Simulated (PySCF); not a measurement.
Cl₂CrO₂ (SMILES [O]=[Cr](=[O])([Cl])[Cl]), singlet, geometry from GFN2-xTB (such geometries of metal compounds can be far from the true shape).

The PySCF input:
```python
from pyscf import gto, scf

mol = gto.Mole()
mol.atom = '''
    Cr    0.36161990   -0.06306063    0.11655214
    O     1.44045237   -0.59234025   -0.86408389
    O     0.79045337    0.20330658    1.58311746
    Cl   -0.38616068    1.66825371   -0.64495912
    Cl   -1.17419951   -1.39615227    0.14204619
'''
mol.basis = 'sto-3g'
mol.verbose = 4
mol.build()

mf = scf.RHF(mol)
mf.kernel()
```

What Mulliken (on the basis functions themselves) charges in atom order does HF/STO-3G in PySCF give?

Cr1 1.24, O2 -0.28, O3 -0.28, Cl4 -0.34, Cl5 -0.34

Give the nuclear repulsion energy at the level HF/STO-3G.

501.7588 Eh

Predict the HOMO-LUMO gap from HF/STO-3G.

14.06 eV
